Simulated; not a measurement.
The structure below was handed to an optimiser as a first guess. C4H6S (intended: SMILES CC1=C[C@H]1S), torsions set: H6-C1-C2-C4 = 0 deg, C2-C4-S5-H11 = 0 deg.

```xyz
11

C      1.5140    -0.4075    -0.2719
C      0.1792    -0.0186     0.2613
C     -0.6667     0.8922     1.0128
C     -1.1910    -0.2562     0.4102
S     -2.1336     0.1039    -1.0975
H      1.4216    -1.3536    -0.8438
H      2.2207    -0.5522     0.5708
H      1.8935     0.3928    -0.9399
H     -0.7947     1.7934     1.6019
H     -1.4679    -1.0855     1.0931
H     -0.9752     0.4913    -1.7970
```
Charge 0, spin multiplicity 1.

Calculation: PBE-D3(BJ)/def2-TZVP, restricted.

After 25 energy evaluations the energy has fallen by 29.0 kcal/mol and the intended bonds are there. The end point (C1): minimum. The set torsions now read 51, -36°.

Final geometry:
Bonds (Å): C1–C2 1.471, C1–H6 1.101, C1–H7 1.102, C1–H8 1.098, C2–C3 1.310, C2–C4 1.491, C3–C4 1.487, C3–H9 1.086, C4–S5 1.836, C4–H10 1.098, S5–H11 1.354; angles (°): C2–C1–H6 109.8, C2–C1–H7 110.5, C2–C1–H8 112.0, H6–C1–H7 106.6, H6–C1–H8 108.9, H7–C1–H8 108.9, C1–C2–C3 152.3, C1–C2–C4 143.7, C3–C2–C4 63.7, C2–C3–C4 64.1, C2–C3–H9 150.0, C4–C3–H9 145.6, C2–C4–C3 52.2, C2–C4–S5 122.2, C2–C4–H10 121.7, C3–C4–S5 122.9, C3–C4–H10 121.7, S5–C4–H10 107.4, C4–S5–H11 95.5.

Another start of this set ends 25.2 kcal/mol lower at this level (C=C/C=C/S; C1). Bonds are judged by distance (1.2 times the sum of covalent radii, 1.32 for bridging hydrogen, 1.5 where pieces are held stiffly; atoms across a flat four-ring of two O, N, S or halogen bridges, and doubly bridged s-block atoms, are not joined).

The first relaxation and Hessian took about 8 core-minutes (a rough figure).
